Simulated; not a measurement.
Q: Successive ionisation energies (eV) of one element, from differences of total energies of ions in their ground configurations, starting at charge 0: 7.446, 18.530, 25.865, 36.697, 50.232, 63.215, 76.823, 90.987, 155.16, 179.65, 204.94, 231.02, 257.83, 285.35, 313.55, 342.41, 378.01. All-electron calculation, Dirac Kohn-Sham, exchange-only PBE, spin-unpolarised, spherical densities, finite nucleus; open shells fill j = l - 1/2 first; Fermi nuclear charge, rms radius 5.97 fm (estimated from 0.836 A^(1/3) + 0.57 fm). Program: a radial shooting solver on a logarithmic mesh with Libxc functionals. Which element is it?

A: Hassium (Z = 108). The first species listed is Hs in [Rn] 5f14 6d6 7s2, the last Hs16+ in [Rn] 5f6.

Time and hardware: 18 timed runs behind this took 0.16 to 2.9 s of wall time each (median 0.17 s), on one thread (processor not recorded).
